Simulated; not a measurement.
Values are calculated unless marked as measured or tabulated.
Species: Mo2+. Configuration: [Kr] 4d4.

Level of theory: scalar-relativistic Kohn-Sham, PW91, spin-polarised, spherical densities, point nucleus; open shells are filled with parallel spins first (spin-orbit coupling, left out, can overturn this in heavy ions) (a radial shooting solver on a logarithmic mesh with Libxc functionals).

Energy parts (hartree):
| part | energy |
|---|---|
| total | -4048.60729 |
| kinetic | 4174.48598 |
| electron-nucleus | -9729.82908 |
| Hartree | 1630.54220 |
| exchange-correlation | -123.80639 |

Orbitals (lengths in bohr, moments of r in powers of bohr; <r^-3> diverges for s and p1/2; r(max) is where P^2 peaks):
| orbital | occ. | eigenvalue (hartree) | <r^-3> | r(max) | <1/r> |
|---|---|---|---|---|---|
| 1s up | 1 | -729.2489 | - | 0.02287 | 43.55 |
| 1s down | 1 | -729.2494 | - | 0.02287 | 43.55 |
| 2s up | 1 | -103.5848 | - | 0.1296 | 9.804 |
| 2s down | 1 | -103.5681 | - | 0.1296 | 9.805 |
| 2p up | 3 | -92.68267 | 2552 | 0.1036 | 9.533 |
| 2p down | 3 | -92.67021 | 2553 | 0.1035 | 9.534 |
| 3s up | 1 | -18.19107 | - | 0.3836 | 3.366 |
| 3s down | 1 | -18.18198 | - | 0.3836 | 3.365 |
| 3p up | 3 | -14.61938 | 424.8 | 0.3771 | 3.201 |
| 3p down | 3 | -14.60919 | 424.6 | 0.3772 | 3.201 |
| 3d up | 5 | -8.80727 | 56.40 | 0.3224 | 2.969 |
| 3d down | 5 | -8.79162 | 56.38 | 0.3226 | 2.969 |
| 4s up | 1 | -3.07672 | - | 0.9903 | 1.230 |
| 4s down | 1 | -2.98446 | - | 0.9850 | 1.241 |
| 4p up | 3 | -2.12518 | 60.56 | 1.072 | 1.090 |
| 4p down | 3 | -2.02295 | 62.14 | 1.065 | 1.101 |
| 4d up | 4 | -0.80827 | 4.367 | 1.351 | 0.7717 |
| 4d down | 0 | -0.69933 | 4.352 | 1.340 | 0.7658 |

The highest occupied level is 4d up at -21.994 eV. For comparison, the ionisation energy in NIST's Atomic Spectra Database is 27.1 eV (semi-empirical). In exact Kohn-Sham theory the highest level is minus the ionisation energy, but local and semilocal functionals leave it too shallow, through self-interaction and a potential that decays too fast; potentials with the right tail come closer. Summed over all electrons, <r^2> = 31.03 bohr^2, which gives a Langevin (diamagnetic) susceptibility term of -24.6 x 10^-6 cm^3/mol. The density falls to 0.001 e/bohr^3 at r = 3.57 bohr. Spin moment in Bohr magnetons: 4.

The calculation behind this took 0.18 s (wall time) on one thread (processor not recorded).
